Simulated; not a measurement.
Ligand exchange: C2H4AlCl + C2ClF5 → C2H4AlF + C2Cl2F4

Species: C2H4AlCl `C=[CH][AlH][Cl]`, singlet; C2ClF5 (chloropentafluoroethane) `FC(F)(F)C(F)(F)Cl`, singlet; C2H4AlF `C=[CH][AlH][F]`, singlet; C2Cl2F4 (dichlorotetrafluoroethane) `FC(F)(Cl)C(F)(F)Cl`, singlet. The partners trade Cl for F: Al–Cl and C–F bonds give way to Al–F and C–Cl.

Shapes, held fixed at every level: PBE0-D4/def2-TZVP. Flexible molecules stand in one conformer, not always the lowest. Programs: an electronic-structure code. The zero-point and thermal change to 298 K, harmonic and unscaled (PBE0-D4/def2-TZVP), is -2.4 kJ/mol.

```
                level                    kind  ΔH(298 K) (kJ/mol) core time (sum over the molecules)
        HF/def2-TZVPP            Hartree–Fock               +34.6                                  –
     SPW92/def2-TZVPP                     LDA                +8.2                               14 s
    PBE-D4/def2-TZVPP                     GGA                +4.9                               27 s
   PBE0-D4/def2-TZVPP           global hybrid               +14.2                               38 s
r2SCAN0-D4/def2-TZVPP           global hybrid               +17.0                               55 s
   wB97X-V/def2-TZVPP  range-separated hybrid               +11.7                               79 s
       MP2/def2-TZVPP     perturbation theory                +2.4                                  –
```

MP2/def2-TZVPP gives ΔH(298 K) = +2.4 kJ/mol; the levels span +2.4 to +34.6. That is about zero within the method's error. The median of the levels is +11.7. No measured value is set beside it here. Core time is wall time times threads, on shared x86 and Arm servers, and rough.

Time and hardware: 28 timed runs behind this (inputs of 8 atoms) needed 0.7 s to 2.1 min of wall time each (median 6.3 s), on 2 threads of AMD EPYC 7R13 (where recorded), plus one NVIDIA H100 GPU for 3 of the runs. Among them: PBE-D4/def2-TZVPP single point (4 runs), 1.4 to 4.3 s each on 2 threads; PBE0-D4/def2-TZVP vibrational analysis (4 runs), 30 s to 2.1 min each on 2 threads, plus one NVIDIA H100 GPU for 2 of the runs. This isn't a like-for-like benchmark. Some hosts and some GPUs were shared, so the times are rough. The program was a development build.
